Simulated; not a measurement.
Results of a calculation; reference values are marked as such.
The xenon ion Xe4+, configuration [Kr] 4d10 5s2 5p2.

Code: a radial shooting solver on a logarithmic mesh with Libxc functionals. Model: scalar-relativistic Kohn-Sham, r2SCAN, spin-polarised, spherical densities, finite nucleus; open shells are filled with parallel spins first (spin-orbit coupling, left out, can overturn this in heavy ions); meta-GGA in the generalised Kohn-Sham scheme; Fermi nuclear charge, rms radius 4.7859 fm.

Energy parts (eV):
| part | energy |
|---|---|
| total | -202563.312 |
| kinetic | 213021.958 |
| electron-nucleus | -487908.447 |
| Hartree | 77376.632 |
| exchange-correlation | -5053.454 |

Orbitals (lengths in bohr, moments of r in powers of bohr; r(90%) holds 90 % of the orbital's charge):
orbital  occ.  eigenvalue (eV)      <r>      <r^2>  r(90%)
1s up       1        -34479.29  0.02666  0.0009642  0.0480
1s down     1        -34479.12  0.02666  0.0009642  0.0480
2s up       1        -5423.723   0.1146    0.01549   0.177
2s down     1        -5423.699   0.1146    0.01549   0.177
2p up       3        -4868.484   0.1003    0.01229   0.163
2p down     3        -4868.377   0.1003    0.01229   0.163
3s up       1        -1153.931   0.3057     0.1068   0.449
3s down     1        -1153.848   0.3057     0.1068   0.449
3p up       3        -973.4524   0.3039     0.1071   0.456
3p down     3        -973.3378   0.3039     0.1071   0.456
3d up       5        -706.2031   0.2808    0.09324   0.440
3d down     5        -706.0816   0.2808    0.09322   0.440
4s up       1        -249.1672   0.7168     0.5797    1.03
4s down     1        -248.8947   0.7172     0.5802    1.03
4p up       3        -191.6342   0.7640     0.6642    1.11
4p down     3        -191.3874   0.7640     0.6636    1.11
4d up       5        -107.3885   0.8716     0.8852    1.32
4d down     5        -107.0208   0.8676     0.8749    1.31
4f up       0         -26.2765    1.595      3.221    2.71
4f down     0         -24.2636    1.436      2.566    2.40
5s up       1         -63.4922    1.723      3.310    2.45
5s down     1         -60.4644    1.707      3.259    2.44
5p up       2         -49.1573    1.934      4.177    2.76
5p down     0         -45.8665    1.913      4.090    2.73
6s up       0         -23.9280    3.514      13.85    4.99

The highest occupied level is 5p up at -49.157 eV. For comparison, the ionisation energy in NIST's Atomic Spectra Database is 54.1 eV (semi-empirical). In exact Kohn-Sham theory the highest level is minus the ionisation energy, but local and semilocal functionals leave it too shallow, through self-interaction and a potential that decays too fast; potentials with the right tail come closer. Spin moment in Bohr magnetons: 2. The electron density at the nucleus is 2.805e+05 e/bohr^3 (large components only). The density falls to 0.001 e/bohr^3 at r = 3.41 bohr.

Run on one thread of a shared host, so times are rough (Intel(R) Xeon(R) Platinum 8488C): 0.22 s of CPU time, 0.24 s wall, 12 iterations on 2228 mesh points.
